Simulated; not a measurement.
All-electron atom: Np LII in [Kr] 4d6.

Calculated with a radial shooting solver on a logarithmic mesh with Libxc functionals: scalar-relativistic Kohn-Sham, BLYP, spin-unpolarised, spherical densities, point nucleus.

Energy parts (eV):
total: -732092.12
kinetic: 875314.20
electron-nucleus: -1745648.44
Hartree: 148467.81
exchange-correlation: -10225.69

Orbitals (lengths in bohr, moments of r in powers of bohr):
| orbital | occ. | eigenvalue (eV) | <1/r> | <r> |
|---|---|---|---|---|
| 1s | 2 | -121833.0 | 125.5 | 0.01341 |
| 2s | 2 | -24978.55 | 29.58 | 0.05631 |
| 2p | 6 | -21104.99 | 24.50 | 0.05266 |
| 3s | 2 | -8199.195 | 10.99 | 0.1441 |
| 3p | 6 | -7120.430 | 9.577 | 0.1481 |
| 3d | 10 | -6225.836 | 8.868 | 0.1344 |
| 4s | 2 | -3706.390 | 5.209 | 0.2923 |
| 4p | 6 | -3316.451 | 4.668 | 0.3076 |
| 4d | 6 | -2962.553 | 4.336 | 0.3064 |
| 4f | 0 | -2645.243 | 4.074 | 0.2814 |
| 5s | 0 | -2096.017 | 2.938 | 0.5082 |
| 5p | 0 | -1923.676 | 2.684 | 0.5368 |

The highest occupied level is 4d at -2962.6 eV. For comparison, the ionisation energy in NIST's Atomic Spectra Database is 2969 eV (theoretical). In exact Kohn-Sham theory the highest level is minus the ionisation energy; the functional's error, spin-orbit coupling or QED terms that a run lacks, the filling of open shells and the uncertainty of a tabulated value can all part the two. Summed over all electrons, <r^2> = 1.919 bohr^2, which gives a Langevin (diamagnetic) susceptibility term of -1.52 x 10^-6 cm^3/mol. The density falls to 0.001 e/bohr^3 at r = 0.86 bohr.

Beside tabulated values, note that spin-unpolarised runs miss the spin-polarisation part of the exchange energy of open shells, and scalar-relativistic runs lack spin-orbit coupling.

Timing: the calculation behind this took 0.17 s of wall time on one thread (processor not recorded).
